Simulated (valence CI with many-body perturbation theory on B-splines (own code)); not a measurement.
## Db³³⁺: what the settings do

Computed by valence CI with perturbative core correlation (CI+MBPT): four valence electrons over a frozen Dirac-Fock core [Xe] 4f14, radial functions for each j: 6 s, 6 p, 5 d, 5 f, 1 g, with the one-electron correlation potential Σ1 (screened to all orders), the two-electron term Σ2, the three-electron term Σ3, Breit, model QED; selected single and double excitations, second order for the rest, scaled by the run's own slope (own B-spline code, finite nucleus).

No measured spectrum was set against this ion. As an estimate, large intervals hold to a few tenths of a per cent, small ones and those within an open d or f shell to about a per cent. Only levels of the ground parity were solved; by the run's estimate the other parity begins above the list, which can be wrong where configurations are misplaced.

The reference run has the lowest level (5d3/2^4) J=0 and an ionisation energy of 1089.80 eV. Its largest variational space holds 8246 state functions.

Levels are named by their leading jj configuration (3d3/2^4 stands for four electrons in 3d with j = 3/2), which in mixed levels can hold well under half, so a name can repeat and another be missing. Letters in brackets count levels of one name in rising energy.

Changed runs:
A. scale of Σ1 1 → 0
B. lowest core n in screening and Σ2 4 → 1; three-electron term on → off
C. Breit term on → off; QED terms on → off
D. logarithmic knot step 0.27 → 0.8 (bad on purpose)

Excitation energies of the reference run in cm⁻¹, and shifts in cm⁻¹:

```
                    Level  Reference      A        B      C      D
      (5d3/2^3 5d5/2) J=1     190554  -1796     -318  +2523  +2647
      (5d3/2^3 5d5/2) J=4     221233  -1806     +114  +2875  +2704
      (5d3/2^3 5d5/2) J=2     226635  -1841      +61  +2716  +2741
      (5d3/2^3 5d5/2) J=3     233793  -1831     +228  +2728  +2741
(5d3/2^2 5d5/2^2) J=2 [a]     402067  -3549     -213  +5002  +5282
(5d3/2^2 5d5/2^2) J=0 [a]     402546  -3579      +40  +4959  +5347
(5d3/2^2 5d5/2^2) J=4 [a]     411355  -3599     -189  +5333  +5364
(5d3/2^2 5d5/2^2) J=3 [a]     413561  -3599      +30  +5189  +5353
    (5d3/2^2 5d5/2^2) J=5     424949  -3595      +89  +5495  +5375
    (5d3/2^2 5d5/2^2) J=1     434061  -3610     +213  +5112  +5404
    (5d3/2^2 5d5/2^2) J=6     434184  -3606      -11  +5736  +5399
(5d3/2^2 5d5/2^2) J=3 [b]     441298  -3584     +317  +5242  +5377
   Ionisation energy (eV)    1089.80  -2.54  +0.0057  +0.78  +0.23
```

Time and hardware: 5 timed runs behind this needed 23 to 75 s of wall time each (median 40 s), on one thread of Intel Xeon 6975P-C (Granite Rapids). The hosts were shared with other jobs, which can slow a run.
